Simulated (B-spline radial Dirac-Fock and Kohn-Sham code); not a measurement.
## Pa⁵⁺: N5-O23O23 lines in intermediate coupling

System: the Pa⁵⁺ ion in the configuration [Xe] 4f14 5d10 6s2 6p6.

Input file task.json (cfg lists n, l and occupation; rrms is the nuclear radius in fm):

```json
{"items": [{
  "Z": 91,
  "q": 5,
  "cfg": [[1, 0, 2], [2, 0, 2], [2, 1, 6], [3, 0, 2], [3, 1, 6], [3, 2, 10], [4, 0, 2], [4, 1, 6], [4, 2, 10], [4, 3, 14], [5, 0, 2], [5, 1, 6], [5, 2, 10], [6, 0, 2], [6, 1, 6]],
  "A": 231,
  "rrms": 5.6995,
  "do": ["binding", "quiet", "double"]
}]}
```

Launch: `python xray_run.py task.json out`

Level of theory: Dirac-Fock energy differences between relaxed states, corrected for Breit and QED terms; a B-spline atomic structure program. The two-hole levels come from diagonalising the Coulomb interaction among the jj configurations; intensities are independent-particle Coulomb rates. Kinetic energies are from the vacuum level. Correlation and solid-state effects are left out.

```
kinetic energy (eV)  J  leading jj holes (weight)  leading LS term (weight)
              126.3  0                O2O2 (1.00)                ³P0 (0.62)
              178.6  2                O2O3 (1.00)                ¹D2 (0.70)
              181.4  1                O2O3 (1.00)                ³P1 (1.00)
              226.2  0                O3O3 (1.00)                ¹S0 (0.62)
              231.4  2                O3O3 (1.00)                ³P2 (0.70)
```

The intensity is shared as follows: 178.6 eV 72.0 %, 231.4 eV 20.3 %, 126.3 eV 5.1 %, 181.4 eV 1.8 %, 226.2 eV 0.8 %.

The strongest line, by its leading LS label ¹D2, lies at 178.6 eV. The mean weight of the leading component is 1.00 in jj and 0.73 in LS coupling, so jj labels describe these levels better.

Values without a named source are computed, but for edge energies of neutral atoms, which are taken from tables.
